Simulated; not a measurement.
All-electron atom: the neon ion Ne4+ in [He] 2s2 2p2 (the NIST ground configuration).

Method: Dirac Kohn-Sham, SOGGA, spin-unpolarised, spherical densities, finite nucleus; open shells fill j = l - 1/2 first; Fermi nuclear charge, rms radius 3.0055 fm; computed with a radial shooting solver on a logarithmic mesh with Libxc functionals.

Energy parts (eV):
part                     energy
total                 -3272.980
kinetic                3276.992
electron-nucleus      -7271.889
Hartree                 969.239
exchange-correlation   -247.322

Orbitals (lengths in bohr, moments of r in powers of bohr; r(90%) holds 90 % of the orbital's charge):
orbital  occ.  eigenvalue (eV)    <r^2>  r(90%)
1s1/2       2        -949.4163  0.03357   0.282
2s1/2       2        -130.4935   0.6906    1.19
2p1/2       2        -108.8856   0.6161    1.16
2p3/2       0        -108.7107   0.6181    1.16
3s1/2       0         -41.0973    4.929    3.04

The highest occupied level is 2p1/2 at -108.89 eV. For comparison, the ionisation energy in NIST's Atomic Spectra Database is 126.25 eV (measured). In exact Kohn-Sham theory the highest level is minus the ionisation energy, but local and semilocal functionals leave it too shallow, through self-interaction and a potential that decays too fast; potentials with the right tail come closer.

Beside tabulated values, note that spin-unpolarised runs miss the spin-polarisation part of the exchange energy of open shells.

Timing: the calculation behind this took 0.05 s of wall time on one thread of Intel Xeon Platinum 8488C. The host was shared with other jobs, which can slow a run.
